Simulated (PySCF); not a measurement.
Species: C4H10ClGa.
Bonds: C1–C2, C2–C3, C2–C4, C2–Ga5, Ga5–Cl6. Hydrogens: H7, H8, H9 on C1; H10, H11, H12 on C3; H13, H14, H15 on C4; H16 on Ga5.

Computed, not measured: PBE0-D3(BJ)/def2-SVP geometry optimisation, gas phase in PySCF 2.14.0.

Q: How far are the bound atoms from Ga5?

A: 3 atoms: H16 1.565 Å, C2 1.985 Å, Cl6 2.172 Å. The nearest atom not counted as bound is C3, at 2.85 Å (others tie with it).

Q: List the angles at Ga5.

A: 
```tsv
angle	degrees	distance of the outer atoms (Å)
C2–Ga5–H16	133.2	3.26
Cl6–Ga5–H16	114.3	3.16
C2–Ga5–Cl6	112.5	3.46
```

Q: What is the shape at Ga5?

A: Planar: angles 133.2°, 114.3° and 112.5°, sum 360.0°, 0.00 Å off the plane of its three neighbours.

Q: What are the other bond lengths?

A: C1–C2, C2–C3, C2–C4 1.529 Å; C1–H7 and 8 like bonds 1.103 Å.

Q: Give some angles away from the centre.

A: C1–C2–C3 109.7°, C1–C2–C4 110.7°, C1–C2–Ga5 107.7°, C4–C2–Ga5 110.4°.

Q: What are the rotational constants (commonest isotopes, rigid rotor)?

A: A = 3065, B = 1256, C = 1106 MHz: an asymmetric top.

Point group: near Cs, missed by 0.20 Å at most; the miss may be what the optimiser left on a soft mode. Charge 0, singlet. Whether it is a minimum is left open (no frequencies).

Shape of the structure used: `[CH3:1][C:2]([CH3:3])([CH3:4])[GaH:5][Cl:6]`: C1–C2–Ga5–Cl6 55°.

Run time: the PBE0-D3(BJ)/def2-SVP geometry optimisation behind this (16 atoms in its input) took 68 s (wall time) on one thread of Intel Xeon Platinum 8488C, with a peak memory of 0.7 GiB. The host was shared, so the time is rough.
